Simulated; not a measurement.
The same group exchange along the group F, Cl, Br.

Computed with an electronic-structure code on PBE0-D4/def2-TZVP structures; ΔE is electronic, products minus reactants. CCSD(T)/CBS is the MP2 limit (def2-TZVPP, def2-QZVPP) plus CCSD(T) − MP2 in def2-TZVPP, frozen cores. This one scheme is used for every species. DFT in def2-TZVPP. For Br outer-core shells are correlated without core-valence functions, which leaves a few kJ/mol of doubt a bond. Scalar relativity is left out up to krypton. One conformer a species, not always the lowest.

```csv
reaction,ωB97M-V (kJ/mol),ωB97X-V (kJ/mol),PBE0-D4 (kJ/mol)
`C[SiH2][SiH2]F` + `C=C=CC` → `CC=C=CC` + `F[SiH2][SiH3]`,34,31,32
`C[SiH2][SiH2]Cl` + `C=C=CC` → `CC=C=CC` + `[SiH3][SiH2]Cl`,36,33,34
`C[SiH2][SiH2]Br` + `C=C=CC` → `CC=C=CC` + `[SiH3][SiH2]Br`,37,34,34
```

(1) Give the CCSD(T)/CBS values in the same order. (An estimate is asked.)

Largest T1 diagnostic: 0.012, for `F[SiH2][SiH3]`.

Answers

(1) Computed: 32, 34, 35 kJ/mol.

Wall-clock times of runs on species here: PBE0-D4/def2-TZVP vibrational analysis (7 runs), 40 s to 7.8 min each. They ran on 2 to 4 threads of various AMD EPYC, Arm Neoverse and Intel Xeon processors (where recorded). Some shared hosts; development build.
